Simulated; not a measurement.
Program: an electronic-structure code. Geometries: PBE0-D4/def2-TZVP. ΔE: electronic, gas phase. CBS: MP2 limit from def2 TZ/QZ plus the TZ coupled-cluster correction, frozen cores. Functionals use def2-TZVPP. B3LYP here is the variant with VWN-RPA as its local correlation; programs differ in this. For Se outer-core shells are correlated without core-valence functions, which leaves a few kJ/mol of doubt a bond. Scalar relativity is left out up to krypton. Each species was taken in one conformer, which may not be the lowest.

`[SiH3]C=[Se]` + `NC(O)(F)F` → `OC(F)(F)N[SiH3]` + `C=[Se]`  (ligand exchange at the Si–C bond)

`[SiH3]C=[Se]`:

```xyz
7

Si    0.627    0.327    0.395
C    -0.738   -0.441   -0.628
Se   -2.370   -0.710   -0.044
H     1.130    1.538   -0.308
H     1.751   -0.644    0.499
H     0.112    0.676    1.738
H    -0.512   -0.745   -1.652
```

`NC(O)(F)F`:

Cartesian coordinates in Å:
```
N -0.777 -0.112 0.887
C 0.202 0.282 -0.037
O 0.427 -0.637 -1.021
F -0.167 1.459 -0.602
F 1.364 0.526 0.620
H -0.497 -0.969 1.346
H -1.662 -0.252 0.418
H 1.109 -0.297 -1.612
```

`OC(F)(F)N[SiH3]`:

```xyz
11

O     1.405    1.507   -0.755
C     0.536    0.925    0.106
F    -0.690    1.522    0.060
F     0.969    1.180    1.390
N     0.387   -0.425   -0.163
Si   -1.084   -1.333    0.013
H     1.661    2.364   -0.394
H     1.247   -0.877   -0.422
H    -0.667   -2.739   -0.215
H    -2.105   -0.943   -0.989
H    -1.660   -1.181    1.371
```

`C=[Se]`:

```xyz
4

C     0.003   -0.030   -0.146
Se   -0.033    0.317    1.560
H     0.782   -0.645   -0.589
H    -0.753    0.358   -0.825
```

Question: Is it downhill or uphill in electronic energy at CCSD(T)/CBS, and by how much? (An estimate is asked.)

Answer: the program gave: Downhill: ΔE = -44.9 kJ/mol.

Question: What do these levels give: PBE-D4, ωB97X-V, r2SCAN, PBE0, B3LYP, CCSD/def2-TZVPP, CCSD(T)/def2-TZVPP, HF/def2-QZVPP, MP2/def2-QZVPP, HF/CBS(def2), MP2/CBS(def2), CCSD/CBS(def2)? (Estimate.)

Answer: Computed: PBE-D4 -36.7, ωB97X-V -47.5, r2SCAN -42.6, PBE0 -39.0, B3LYP -45.1, CCSD/def2-TZVPP -46.6, CCSD(T)/def2-TZVPP -45.2, HF/def2-QZVPP -52.9, MP2/def2-QZVPP -45.3, HF/CBS(def2) -53.0, MP2/CBS(def2) -44.9, CCSD/CBS(def2) -46.3 kJ/mol.

Largest T1 diagnostic among the species: 0.015.

From PBE to PBE0 (25 % exact exchange), in def2-TZVPP and without D4, ΔE moves by −3.1 kJ/mol. In def2-TZVPP, CCSD(T) changes the Hartree–Fock value by +6.8 kJ/mol (the triples alone add +1.4 kJ/mol) and MP2 changes it by +6.8 kJ/mol.

Wall-clock times of runs on species here (4 to 11 atoms): PBE-D4/def2-TZVPP single point (4 runs), 0.55 to 3.8 s each; PBE0-D4/def2-TZVPP single point (4 runs), 0.55 to 4.5 s each; MP2/def2-QZVPP single point (3 runs), 15 to 26 s each; PBE0-D4/def2-TZVP relaxation (4 runs), 2.4 to 26 s each; CCSD(T)/def2-TZVPP single point (4 runs), 3 s to 2.2 min each; PBE0-D4/def2-TZVP vibrational analysis (3 runs), 11 s to 2.1 min each. They ran on 2 to 4 threads of various Arm Neoverse and Intel Xeon processors. The hosts were shared, so the times are rough. The program was a development build.
